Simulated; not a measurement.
CH6OSSi2 can be A, `[SiH3]OC1[SiH2]S1`, or B, `CS[Si]O[SiH3]`.

Isolated molecules relaxed with PBE0-D4/def2-TZVP; ΔE leaves out vibrations. CCSD(T)/CBS is the MP2 limit (def2-TZVPP, def2-QZVPP) plus CCSD(T) − MP2 in def2-TZVPP, frozen cores. DFT in def2-TZVPP. B3LYP here is the variant with VWN-RPA as its local correlation; programs differ in this. One conformer a species, not always the lowest.

Task: Which is lower in electronic energy at CCSD(T)/CBS, and by how much? (Best estimate.)

Result: The calculation gave: B, by 43.9 kcal/mol.

Task: Give E(B) − E(A) in kcal/mol with CCSD/def2-TZVPP, r2SCAN-D4, B3LYP-D4, PBE-D4, HF/def2-TZVPP, CCSD(T)/def2-TZVPP, MP2/def2-TZVPP. (Best estimate.)

Result: Computed: CCSD/def2-TZVPP -45.2, r2SCAN-D4 -40.7, B3LYP-D4 -46.2, PBE-D4 -41.2, HF/def2-TZVPP -48.1, CCSD(T)/def2-TZVPP -44.3, MP2/def2-TZVPP -42.6. None reverses the order clearly.

Largest T1 diagnostic: 0.014.

In def2-TZVPP, CCSD(T) changes the Hartree–Fock value by +3.7 kcal/mol (the triples alone add +0.9 kcal/mol) and MP2 changes it by +5.5 kcal/mol.

Wall-clock times of runs on species here (11 atoms): PBE-D4/def2-TZVPP single point (2 runs), 2.2 to 3.5 s each; CCSD(T)/def2-TZVPP single point (2 runs), 1.7 to 3.5 min each. They ran on 4 threads of Arm Neoverse V1 or Intel Xeon Platinum 8488C. The hosts were shared with other jobs. The program was a development build.
